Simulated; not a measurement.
Program: an electronic-structure code.

Input file:

```yaml
crystal:
  periodic: [false, false, false]
  atoms:
    - { symbol: B, position_ang: [-0.00475, 0.44422, 0.004473] }
    - { symbol: Cl, position_ang: [-0.007716, 0.808741, 1.721514] }
    - { symbol: Cl, position_ang: [1.508722, 0.360051, -0.857859] }
    - { symbol: Cl, position_ang: [-1.518239, 0.282663, -0.846672] }
    - { symbol: F, position_ang: [0.068093, -2.292885, 0.738528] }
    - { symbol: H, position_ang: [0.074188, -2.33199, 1.650716] }
basis:
  gaussian: { orbitals: "6-31G*" }
hamiltonian:
  xc: hf
neb:
  order_check: false
  images: 5
  f_tol: 0.03
  max_iterations: 8
  final_atoms:
    - { symbol: H, position_ang: [0.05722087, -1.45548002, 2.71753798] }
    - { symbol: F, position_ang: [0.04287559, -1.49428694, -0.17697982] }
    - { symbol: Cl, position_ang: [-1.53355635, 0.35974765, -1.18855023] }
    - { symbol: Cl, position_ang: [1.51710007, 0.43668245, -1.1986433] }
    - { symbol: Cl, position_ang: [0.02483619, -0.23218961, 3.04411362] }
    - { symbol: B, position_ang: [0.01182164, -0.34367353, -0.78677825] }
  initial_path: idpp
```

Command:

```bash
$ dft run input.yaml --threads 1 --pin off --max-ram 2048MiB --backend cpu --events-out ev --progress --plain --runs-dir out
```

Task: What happens when this is run?

Result: The program refused the input.

```
Error: 4 input errors — fix all and re-run
  1. invalid value for `neb.final_atoms`: atom 0 is H but atom 0 of crystal.atoms is B — the final endpoint must list the same atoms in the same order
  2. invalid value for `neb.final_atoms`: atom 1 is F but atom 1 of crystal.atoms is Cl — the final endpoint must list the same atoms in the same order
  3. invalid value for `neb.final_atoms`: atom 4 is Cl but atom 4 of crystal.atoms is F — the final endpoint must list the same atoms in the same order
  4. invalid value for `neb.final_atoms`: atom 5 is B but atom 5 of crystal.atoms is H — the final endpoint must list the same atoms in the same order
```

Time and hardware: the run behind this (6 atoms in its input) lasted 0.03 s of wall time on one thread of Arm Neoverse V1. The host was shared, and the program was a development build.
